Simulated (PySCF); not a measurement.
**Np⁷⁰⁺: ionisation energy**

Np⁷⁰⁺ [Ar] 3d5 (6S) → Np⁷¹⁺ [Ar] 3d4 (5D), as a difference of total energies. Computed with PySCF 2.14 in an even-tempered Gaussian basis (17 s from 22 bohr⁻², ratio 2.5; 13 p from 29 bohr⁻², ratio 2.5; 7 d from 29 bohr⁻², ratio 2.5; 4 f from 110 bohr⁻², ratio 2.7; 3 g from 160 bohr⁻², ratio 2.7), with scalar relativity by spin-free X2C-1e. Correlated levels: outer shells: [Ne] frozen; virtual orbitals above 40 to 60 times the deepest correlated orbital energy dropped. The calculations carry no spin-orbit coupling.

| method | ionisation energy (eV) |
| --- | --- |
| UHF | 8609.3 |
| LDA | 8602.5 |
| PBE | 8602.1 |
| PBE0 | 8604.4 |
| r2SCAN | 8605.6 |
| PBEsol | 8601.9 |
| revPBE | 8602.1 |
| MP2 (outer shells) | 8609.6 |
| SCS-MP2 (outer shells) | 8609.0 |

Spin-orbit coupling is strong in these open shells (close to jj coupling). The scalar numbers leave it out and a first-order estimate fails, so it can dominate the gap to the real levels.

Breit and QED terms and the two-electron picture change are absent.

For comparison: 8480 ± 60 eV (theoretical estimate listed by NIST; NIST Atomic Spectra Database, ionization energies).
